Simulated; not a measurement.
Ideal-gas functions of `C[SiH](S)Br` at 400 K and 1 bar, from a frequency run at PBE0-D4/def2-TZVP.

Molar mass 157.11 g/mol, point group C1 (symmetry number 1), electronic degeneracy 1, moments of inertia 129.126, 348.15, 445.615 u Å². Harmonic wavenumbers (cm⁻¹, unscaled): 128, 163, 175, 207, 220, 394, 518, 622, 693, 743, 802, 856, 890, 1276, 1440, 1443, 2251, 2706, 3053, 3145, 3146.

Use S(trans) = R[1.5 ln M + 2.5 ln T − 1.1517]; rotational temperatures θ = 24.2544 K / I; S(rot) = R[ln(√π/σ · √(T³/θAθBθC)) + 1.5]; for each mode x = 1.438777 ν̃/T, S = R[x/(eˣ − 1) − ln(1 − e⁻ˣ)] and H = RT x/(eˣ − 1); 1 cm⁻¹ = 0.0119627 kJ/mol; R = 8.31446 J/(mol·K).

Problem. By hand: the entropy, in J/(mol·K).

Solution. Translation 178.0. Rotation: θ = 0.1878, 0.0697, 0.0544 K, giving 122.1. Vibration, mode by mode: 14.84, 12.87, 12.30, 10.96, 10.47, 6.08, 4.25, 3.16, 2.59, 2.24, 1.90, 1.63, 1.48, 0.48, 0.29, 0.29, 0.02, 0.01, 0.00, 0.00, 0.00, in all 85.8. Electronic 0.0. Sum 385.9 J/(mol·K).

Problem. By hand: H − E and G − E in kJ/mol, counted from the electronic energy.

Solution. Zero-point energy ½ × 24871 × 0.0119627 = 148.8; thermal vibration 18.7; translation, rotation and pV give 4 RT = 13.3. H − E = 180.8 kJ/mol, and G − E = 180.8 − 400 × 385.9/1000 = 26.4 kJ/mol.

Vibration gives 22 % of the entropy, 14.8 J/(mol·K) of it from the mode under 150 cm⁻¹: soft modes count most, and the harmonic formula is weakest for them. The sum counts one conformer and one mirror image; others add a mixing term.

Wall-clock times of runs on this molecule (9 atoms): PBE0-D4/def2-TZVP relaxation, 27 s; PBE0-D4/def2-TZVP vibrational analysis, 2.2 min. They ran on 4 threads of Arm Neoverse V2. The hosts were shared with other jobs. The program was a development build.
